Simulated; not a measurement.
Isolated molecules relaxed with PBE0-D4/def2-TZVP; ΔE leaves out vibrations. CCSD(T)/CBS adds triple-zeta CCSD(T) − MP2 to the extrapolated MP2 energy (def2 sets, frozen cores). This one scheme is used for every species. DFT in def2-TZVPP. Each species was taken in one conformer, which may not be the lowest.

Consider the substitution at a C–S bond: `CS[SiH2]O` + `O[SiH]` → `CO[SiH]` + `O[SiH2]S`.

`CS[SiH2]O`:

Z-matrix (Å, degrees):
```
C
S 1 1.818
H 1 1.089 2 111.0
H 1 1.090 2 110.8 3 -122.4
H 1 1.089 2 106.9 3 118.9
Si 2 2.119 1 99.7 3 59.8
O 6 1.646 2 113.6 1 -63.8
H 6 1.485 2 104.1 1 173.6
H 6 1.481 2 110.9 1 52.7
H 7 0.959 6 116.7 2 -56.8
```

`O[SiH]`:

```xyz
4

O    -0.266    0.271    0.678
Si    0.126   -0.037   -0.903
H    -0.822    1.045    0.801
H     0.962   -1.279   -0.577
```

`CO[SiH]`:

Cartesian coordinates in Å:
```
C -0.107 -0.677 -0.396
O 0.703 0.477 -0.446
Si 0.739 1.796 0.526
H -0.665 -0.764 -1.331
H -0.807 -0.628 0.444
H 0.530 -1.558 -0.289
H -0.392 1.355 1.492
```

`O[SiH2]S`:

```xyz
7

O     0.842    1.013   -0.723
Si    0.268    0.038    0.467
S    -1.197   -1.356   -0.210
H     1.156    0.590   -1.524
H     1.319   -0.837    1.044
H    -0.287    0.968    1.473
H    -2.103   -0.415   -0.528
```

```json
{"species": "`CS[SiH2]O`", "B97M-V energy (Eh)": "-804.57205"}
{"species": "`O[SiH]`", "B97M-V energy (Eh)": "-365.84983"}
{"species": "`CO[SiH]`", "B97M-V energy (Eh)": "-405.16266"}
{"species": "`O[SiH2]S`", "B97M-V energy (Eh)": "-765.24755"}
```

**Question.** Work out ΔE.

**Answer.** ΔE = (-405.16266) + (-765.24755) − (-804.57205) − (-365.84983) = 0.01167 Eh = +7.3 kcal/mol. CCSD(T)/CBS gives +9.1 kcal/mol.

**Question.** What do rigid-rotor, harmonic-oscillator terms from PBE0-D4/def2-TZVP frequencies (298.15 K, 1 bar) make of the CCSD(T)/CBS value? (Best estimate.)

**Answer.** Computed: ΔZPE = -0.9 kcal/mol, ΔH = +8.0 kcal/mol, ΔS = -3 J/(mol·K), ΔG = +8.2 kcal/mol.

Largest T1 diagnostic among the species: 0.016.

Leaving LDA and LC-ωPBE aside and taking each functional with its dispersion term where it has one, the values, not all of them listed here, spread over 2.1 kcal/mol, from CAM-B3LYP-D4 to PBE-QIDH. LDA lies −0.9 kcal/mol from PBE without D4. At CCSD(T), def2-SVP lies −4.1 kcal/mol from the extrapolated value and def2-TZVPP −1.1 kcal/mol.

Wall times of runs on species here (4 to 10 atoms): CCSD(T)/def2-SVP single point (4 runs), 0.2 to 4.3 s each; CAM-B3LYP-D4/def2-TZVPP single point (4 runs), 0.4 to 6 s each; LC-wPBE/def2-TZVPP single point (3 runs), 0.4 to 4 s each; B97M-V/def2-TZVPP single point (4 runs), 1.1 to 14 s each; PBE0-D4/def2-TZVP relaxation (4 runs), 2.1 to 52 s each; PBE0-D4/def2-TZVP vibrational analysis (4 runs), 6 s to 3 min each. They ran on 2 to 4 threads of various AMD EPYC and Arm Neoverse processors (where recorded). Some hosts were shared, so the times are rough. The program was a development build.
